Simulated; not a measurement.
Task: Species: Rn36+. Configuration: [Kr] 4d10 4f4. Calculated with a radial shooting solver on a logarithmic mesh with Libxc functionals: Dirac Kohn-Sham, BLYP, spin-unpolarised, spherical densities, finite nucleus; open shells fill j = l - 1/2 first; Fermi nuclear charge, rms radius 5.6915 fm.

Spin-orbit splittings of the eigenvalues, e(l+1/2) - e(l-1/2), with zeta = 2 splitting/(2l+1) and mean radii in bohr:

| shell | occ. | splitting (eV) | zeta (eV) | <r> j=l-1/2 | <r> j=l+1/2 |
|---|---|---|---|---|---|
| 2p | 6 | 2751 | 1834 | 0.05102 | 0.06045 |
| 3p | 6 | 627.9 | 418.6 | 0.1526 | 0.1694 |
| 3d | 10 | 131.5 | 52.62 | 0.1467 | 0.1517 |
| 4p | 6 | 180.2 | 120.1 | 0.3381 | 0.3665 |
| 4d | 10 | 36.08 | 14.43 | 0.3583 | 0.3664 |
| 4f | 4 | ? | ? | 0.3412 | 0.3448 |

Estimate the 4f splitting.

Result: 10.13 eV (zeta = 2.896 eV).

Timing: the run behind this needed 0.1 s (wall time) on one thread (processor not recorded).
